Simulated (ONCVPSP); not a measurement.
**Pseudopotential generation for Se: ONCV, PBE, scalar-relativistic.**

ONCVPSP 4.0.1 was run on this input:

```
# ATOM AND REFERENCE CONFIGURATION
# atsym  z   nc   nv     iexc    psfile
  Se 34.00    5    3        4      upf
#
#   n    l    f
    1    0    2.00
    2    0    2.00
    2    1    6.00
    3    0    2.00
    3    1    6.00
    3    2   10.00
    4    0    2.00
    4    1    3.00
#
# PSEUDOPOTENTIAL AND OPTIMIZATION
# lmax
    2
#
#   l,   rc,      ep,       ncon, nbas, qcut
    0    1.10    0.00    4    8    5.20
    1    1.75    0.00    4    7    5.00
    2    1.10    0.00    5   10   14.60
#
# LOCAL POTENTIAL
# lloc, lpopt,  rc(5),   dvloc0
    0    5    1.10    0.00
#
# VANDERBILT-KLEINMAN-BYLANDER PROJECTORs
# l, nproj, debl
    0    0    0.90
    1    2    0.30
    2    2    0.70
#
# MODEL CORE CHARGE
# icmod, fcfact, rcfact
    0    0.00    0.00
#
# LOG DERIVATIVE ANALYSIS
# epsh1, epsh2, depsh
   -4.00    5.00    0.02
#
# OUTPUT GRID
# rlmax, drl
    6.00    0.01
#
# TEST CONFIGURATIONS
# ncnf
    4
# nvcnf
#   n    l    f
    3
    3    2   10.00
    4    0    2.00
    4    1    4.00
#
    3
    3    2   10.00
    4    0    2.00
    4    1    2.00
#
    3
    3    2   10.00
    4    0    2.00
    4    1    1.00
#
    3
    3    2    9.00
    4    0    2.00
    4    1    5.00
#
```

Command:

```bash
oncvpsp.x < Se.dat > Se.out
```

The program printed (shortened: citation, most of the input echo, consistency checks and plot data are left out):

```
ONCVPSP  (Optimized Norm-Conservinng Vanderbilt PSeudopotential)
scalar-relativistic version 4.0.1

#   n    l    f        energy (Ha)
    1    0    2.00    -4.5994627E+02
    2    0    2.00    -5.9451244E+01
    2    1    6.00    -5.2337514E+01
    3    0    2.00    -8.2324436E+00
    3    1    6.00    -6.0078334E+00
    3    2   10.00    -2.3376016E+00
    4    0    2.00    -9.8705246E-01
    4    1    3.00    -5.6618812E-01

Reference configufation results
  iterations    25
  all-electron total energy (Ha)   -2.42956493D+03

Begin loop to  construct optimized pseudo wave functions
and semi-local pseudopoentials for all angular momenta

Calculating optimized projector #   1

 for l=   0

    Fraction of norm inside rc  0.123504
    Optimizing pswf for qcut=   5.19 a_B^-1,  ecut=  13.45 Ha

optimize: ERROR ps0norm > uunorm, code will stop
```

The run stopped because the continuity conditions at rc already need more norm inside rc than the all-electron wave has, so norm conservation cannot be met.

The run took about 0.37 s on one core of a shared server CPU.
